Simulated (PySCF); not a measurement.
Screening by computed properties: pick the candidate that meets the target.

All species are isolated and taken at one optimised geometry, non-relativistic unless stated. Electronic properties by PySCF.

Dipoles, sizes and rotational constants follow the conformer. The torsions of the flexible species, by atom-mapped SMILES:
- `[CH3:1][C:2]([CH3:3])([CH3:4])[n:5]1[cH:6][c:7]([C:8]#[N:9])[n:10][n:11]1`: C1–C2–N5–C6 -121°
- `[CH2:1]=[CH:2][c:3]1[cH:4][p:5]([CH3:6])[c:7]([CH3:8])[c:9]1[CH3:10]`: C1–C2–C3–C4 25°
- `[N:1]#[C:2][C@H:3]1[CH2:4][Si@H:5]([CH:6]2[CH2:7][CH2:8]2)[CH2:9]1`: C4–Si5–C6–C7 -61°
- `[CH:1]#[C:2][C@:3]1([N:4]2[CH2:5][CH2:6]2)[CH2:7][CH2:8][SiH2:9]1`: C2–C3–N4–C5 32°
- `[CH3:1][NH2+:2][CH2:3][c:4]1[cH:5][cH:6][cH:7][c:8]([CH3:9])[cH:10]1`: C1–N2–C3–C4 180°, N2–C3–C4–C5 89°
- `[CH:1]#[C:2][C@H:3]([SiH3:4])/[N:5]=[C:6](/[CH3:7])[CH:8]=[CH2:9]`: C2–C3–N5–C6 -151°, N5–C6–C8–C9 -174°

(1) Wanted: HOMO energy above -6.6 eV (PBE0/pcSseg-1) and HOMO–LUMO gap below 5 eV (PBE0/pcSseg-1), at GFN2-xTB geometries. Which candidate meets both?
A. `N#C[C@H]1C[Si@H](C2CC2)C1`
B. `C=Cc1cp(C)c(C)c1C`
C. `Cc1cpc(C)c(C)c1C`
D. `c1c(cc(cc1)C)C[NH2+]C`
E. `C#C[C@]1(N2CC2)CC[SiH2]1`
F. `CC(C)(C)n1cc(C#N)nn1`
G. `C#C[C@H]([SiH3])/N=C(/C)C=C`

Answers

(1) B. Computed values:
```csv
species,HOMO energy,HOMO–LUMO gap
c1c(cc(cc1)C)C[NH2+]C,-10.61 eV,6.30 eV
N#C[C@H]1C[Si@H](C2CC2)C1,-8.15 eV,8.21 eV
CC(C)(C)n1cc(C#N)nn1,-7.92 eV,7.04 eV
C#C[C@H]([SiH3])/N=C(/C)C=C,-7.03 eV,5.57 eV
C#C[C@]1(N2CC2)CC[SiH2]1,-6.73 eV,6.83 eV
Cc1cpc(C)c(C)c1C,-6.47 eV,5.39 eV
C=Cc1cp(C)c(C)c1C,-6.04 eV,4.72 eV
```

Run times: 7 timed runs behind this (PBE0/pcSseg-1 NMR shielding; inputs of 20 to 24 atoms) needed 52 s to 3.3 min of wall time each (median 94 s), on one thread of Arm Neoverse N1 or Arm Neoverse V1 (where recorded). Some hosts were shared with other jobs.
